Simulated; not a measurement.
Calculated with an electronic-structure code (gas phase, PBE0-D4/def2-TZVP geometries, no zero-point term in ΔE). CCSD(T)/CBS adds triple-zeta CCSD(T) − MP2 to the extrapolated MP2 energy (def2 sets, frozen cores). For Ge outer-core shells are correlated without core-valence functions, which leaves a few kJ/mol of doubt a bond. Scalar relativity is left out up to krypton. Each species was taken in one conformer, which may not be the lowest.

`OC#[C][GeH3]` → `[GeH3][C]1=CO1`  (isomerisation)

`OC#[C][GeH3]`:

Cartesian coordinates in Å:
```
O -1.797 2.145 -0.323
C -0.970 1.155 -0.171
C -0.237 0.218 0.029
Ge 0.910 -1.248 0.335
H -1.572 2.653 -1.112
H 2.054 -1.205 -0.689
H 1.486 -1.160 1.755
H 0.127 -2.559 0.177
```

`[GeH3][C]1=CO1`:

```xyz
8

Ge   -0.751    0.091   -1.109
C     0.169    0.027    0.547
C     0.868   -0.047    1.625
O     1.789   -0.532    0.797
H    -2.138    0.664   -0.795
H     0.015    1.002   -2.076
H    -0.858   -1.328   -1.681
H     0.906    0.123    2.693
```

```json
{"species": "`OC#[C][GeH3]`", "CCSD(T)/def2-TZVPP energy (Eh)": "-2229.12399"}
{"species": "`[GeH3][C]1=CO1`", "CCSD(T)/def2-TZVPP energy (Eh)": "-2229.05560"}
```

**Question.** Work out ΔE.

**Answer.** ΔE = (-2229.05560) − (-2229.12399) = 0.06839 Eh = +42.9 kcal/mol. CCSD(T)/CBS gives +42.4 kcal/mol.

Largest T1 diagnostic among the species: 0.019.

In def2-TZVPP, CCSD(T) changes the Hartree–Fock value by −11.8 kcal/mol (the triples alone add −3.4 kcal/mol) and MP2 changes it by −9.4 kcal/mol. From PBE to PBE0 (25 % exact exchange), in def2-TZVPP and without D4, ΔE moves by +5.4 kcal/mol. At CCSD(T), def2-SVP lies +2.5 kcal/mol from the extrapolated value and def2-TZVPP +0.5 kcal/mol.

Wall times of runs on species here (8 atoms): PBE0-D4/def2-TZVPP single point (2 runs), 2.4 to 3.2 s each; CCSD(T)/def2-SVP single point (2 runs), 5.5 to 6 s each; PBE0-D4/def2-TZVP relaxation (2 runs), 25 to 68 s each; CCSD(T)/def2-TZVPP single point (2 runs), 78 s to 1.9 min each; PBE0-D4/def2-TZVP vibrational analysis (2 runs), 89 s to 2.1 min each. They ran on 2 threads of AMD EPYC 9B14 or Arm Neoverse V2. The hosts were shared, so the times are rough. The program was a development build.
